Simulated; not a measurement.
Results of a calculation; reference values are marked as such.
N4+, 3 electrons, occupied as [He] 2s1.

Code: a radial shooting solver on a logarithmic mesh with Libxc functionals. Model: Dirac Kohn-Sham, BLYP, spin-unpolarised, spherical densities, point nucleus.

Energy parts (eV):
| part | energy |
|---|---|
| total | -1316.105 |
| kinetic | 1315.768 |
| electron-nucleus | -2806.319 |
| Hartree | 301.720 |
| exchange-correlation | -127.273 |

Orbitals (lengths in bohr, moments of r in powers of bohr; <r^-3> diverges for s and p1/2; r(max) is where P^2 peaks):
| orbital | occ. | eigenvalue (eV) | r(max) | <r> | <r^4> | <r^-3> |
|---|---|---|---|---|---|---|
| 1s1/2 | 2 | -480.6351 | 0.1479 | 0.2282 | 0.01287 | - |
| 2s1/2 | 1 | -87.6229 | 0.8904 | 1.054 | 2.874 | - |

The highest occupied level is 2s1/2 at -87.623 eV. Summed over all electrons, <r^2> = 1.443 bohr^2, which gives a Langevin (diamagnetic) susceptibility term of -1.14 x 10^-6 cm^3/mol. The density falls to 0.001 e/bohr^3 at r = 2.16 bohr. For comparison, the ionisation energy in NIST's Atomic Spectra Database is 97.890 eV (measured). In exact Kohn-Sham theory the highest level is minus the ionisation energy, but local and semilocal functionals leave it too shallow, through self-interaction and a potential that decays too fast; potentials with the right tail come closer.

Beside tabulated values, note that spin-unpolarised runs miss the spin-polarisation part of the exchange energy of open shells.

The calculation behind this took 0.04 s (wall time) on one thread (processor not recorded).
